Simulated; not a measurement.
The gradient vanishes at this geometry of [GaH2Cl2]−.

```xyz
5

Ga    -0.1997    -0.1997     0.0000
Cl     2.1827    -0.1262     0.0000
Cl    -0.1262     2.1827     0.0000
H     -1.8284    -0.0285     0.0000
H     -0.0285    -1.8284     0.0000
```
Charge -1, spin multiplicity 1.

Question: Is this stationary point a minimum or a saddle point for PBE/def2-TZVPD, restricted? Give the evidence from the Hessian.

Answer: First-order saddle, 563i cm⁻¹. Harmonic wavenumbers (cm⁻¹): 563i, 160, 170, 272, 555, 667, 898, 1569, 1694. The lowest imaginary mode moves mainly H4, H5. Stepping along it and relaxing lowers the energy by 41.3 kcal/mol: the bonds are kept, in a shape that is four-coordinate with largest angles of 121° and 107° (that point against this one: Cl–Ga 2.29 against 2.38 Å; Ga–H 1.60 against 1.64 Å; sorted bond angles differing by up to 65°), and the point group is then C2v (minimum).
